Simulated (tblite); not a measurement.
C₈H₁₃ClSi.
Numbering: `[CH:1]#[C:2][SiH2:3][C@@H:4]1[CH2:5][CH2:6][CH2:7][CH2:8][C@H:9]1[Cl:10]` (hydrogens: H11 on C1; H12, H13 on Si3; H14 on C4; H15, H16 on C5; H17, H18 on C6; H19, H20 on C7; H21, H22 on C8; H23 on C9)

Structure optimised with GFN2-xTB, isolated species.

(1) Give the optimised bond lengths and angles.

Answers

(1) 
```json
{"bond": "C1≡C2", "length (bohr)": "2.272"}
{"bond": "C2–Si3", "length (bohr)": "3.494"}
{"bond": "Si3–C4", "length (bohr)": "3.623"}
{"bond": "C4–C5", "length (bohr)": "2.891"}
{"bond": "C5–C6", "length (bohr)": "2.881"}
{"bond": "C6–C7", "length (bohr)": "2.882"}
{"bond": "C7–C8", "length (bohr)": "2.883"}
{"bond": "C8–C9", "length (bohr)": "2.873"}
{"bond": "C9–Cl10", "length (bohr)": "3.417"}
{"bond": "C4–C9", "length (bohr)": "2.867"}
{"bond": "C1–H11", "length (bohr)": "1.989"}
{"bond": "Si3–H12", "length (bohr)": "2.775"}
{"bond": "Si3–H13", "length (bohr)": "2.774"}
{"bond": "C4–H14", "length (bohr)": "2.074"}
{"bond": "C5–H15", "length (bohr)": "2.067"}
{"bond": "C5–H16", "length (bohr)": "2.064"}
{"bond": "C6–H17", "length (bohr)": "2.064"}
{"bond": "C6–H18", "length (bohr)": "2.064"}
{"bond": "C7–H19", "length (bohr)": "2.063"}
{"bond": "C7–H20", "length (bohr)": "2.063"}
{"bond": "C8–H21", "length (bohr)": "2.066"}
{"bond": "C8–H22", "length (bohr)": "2.064"}
{"bond": "C9–H23", "length (bohr)": "2.067"}
```

A selection of angles:
```json
{"angle": "C2–C1–H11", "degrees": "179.9"}
{"angle": "C1–C2–Si3", "degrees": "179.7"}
{"angle": "C2–Si3–C4", "degrees": "106.0"}
{"angle": "C2–Si3–H12", "degrees": "109.8"}
{"angle": "C2–Si3–H13", "degrees": "108.1"}
{"angle": "C4–Si3–H12", "degrees": "108.7"}
{"angle": "C4–Si3–H13", "degrees": "114.2"}
{"angle": "H12–Si3–H13", "degrees": "109.8"}
{"angle": "Si3–C4–C5", "degrees": "113.7"}
{"angle": "Si3–C4–C9", "degrees": "111.3"}
{"angle": "Si3–C4–H14", "degrees": "105.9"}
{"angle": "C5–C4–C9", "degrees": "110.7"}
{"angle": "C5–C4–H14", "degrees": "107.4"}
{"angle": "C9–C4–H14", "degrees": "107.5"}
{"angle": "C4–C5–C6", "degrees": "111.8"}
{"angle": "C4–C5–H15", "degrees": "109.1"}
{"angle": "C4–C5–H16", "degrees": "109.4"}
{"angle": "C6–C5–H15", "degrees": "108.7"}
{"angle": "C6–C5–H16", "degrees": "110.1"}
{"angle": "H15–C5–H16", "degrees": "107.7"}
{"angle": "C5–C6–C7", "degrees": "110.3"}
{"angle": "C5–C6–H17", "degrees": "109.5"}
{"angle": "C5–C6–H18", "degrees": "109.9"}
{"angle": "C7–C6–H17", "degrees": "109.7"}
{"angle": "C7–C6–H18", "degrees": "109.7"}
{"angle": "H17–C6–H18", "degrees": "107.6"}
{"angle": "C6–C7–C8", "degrees": "110.7"}
{"angle": "C6–C7–H19", "degrees": "109.3"}
{"angle": "C6–C7–H20", "degrees": "110.3"}
{"angle": "C8–C7–H19", "degrees": "109.0"}
{"angle": "C8–C7–H20", "degrees": "109.5"}
{"angle": "H19–C7–H20", "degrees": "107.9"}
{"angle": "C7–C8–C9", "degrees": "111.4"}
{"angle": "C7–C8–H21", "degrees": "109.8"}
{"angle": "C7–C8–H22", "degrees": "110.0"}
{"angle": "C9–C8–H21", "degrees": "108.0"}
{"angle": "C9–C8–H22", "degrees": "109.7"}
{"angle": "H21–C8–H22", "degrees": "107.9"}
{"angle": "C8–C9–Cl10", "degrees": "108.8"}
{"angle": "C8–C9–H23", "degrees": "110.3"}
{"angle": "Cl10–C9–H23", "degrees": "104.0"}
{"angle": "C4–C9–C8", "degrees": "112.7"}
{"angle": "C4–C9–Cl10", "degrees": "110.0"}
{"angle": "C4–C9–H23", "degrees": "110.8"}
```

Dihedral angles: C2–Si3–C4–C5 -62° (synclinal); Si3–C4–C5–C6 -71° (synclinal); C4–C5–C6–C7 -57° (synclinal); C5–C6–C7–C8 57° (synclinal); C6–C7–C8–C9 -56° (synclinal); C7–C8–C9–Cl10 -68° (synclinal); Si3–C4–C9–C8 74° (synclinal).

The 6-membered ring C4–C5–C6–C7–C8–C9 has internal angles of 110.3° to 112.7° (sum 668°, against 720° for a flat polygon); it is puckered, 0.23 Å rms from its mean plane, widest ring torsion 57°. The C–C distances run from 1.202 Å (C1≡C2, drawn triple) to 1.530 Å (C4–C5, drawn single), a spread of 0.328 Å. Si3 (SiH2 silicon) is distorted tetrahedral (angles from 106.0° to 114.2°). The 2 C–Si bonds span 1.849 Å (C2–Si3, drawn single) to 1.917 Å (Si3–C4, drawn single), a spread of 0.068 Å. Of the pairs four or more bonds apart, Si3···H21 is among the closest relative to their van der Waals radii: 3.00 Å, 91 % of the sum of Bondi's values.

Point group: C1 (no symmetry element, even within 0.4 Å). Its GFN2-xTB frequencies are all real (lowest 22 cm⁻¹). One conformer, not necessarily the lowest. 3 starts were optimised and ended at 0.00, 4.49 and 4.61 kcal/mol (GFN2-xTB); the lowest of these is shown.

These are computed values.

Wall times with 23 atoms in the input: GFN2-xTB geometry optimisation, 1.1 s; GFN2-xTB harmonic vibrations run, 2.4 s. They ran on one thread of Arm Neoverse N1. Each time covers all that its run computed. The hosts were shared with other jobs, which can slow a run.
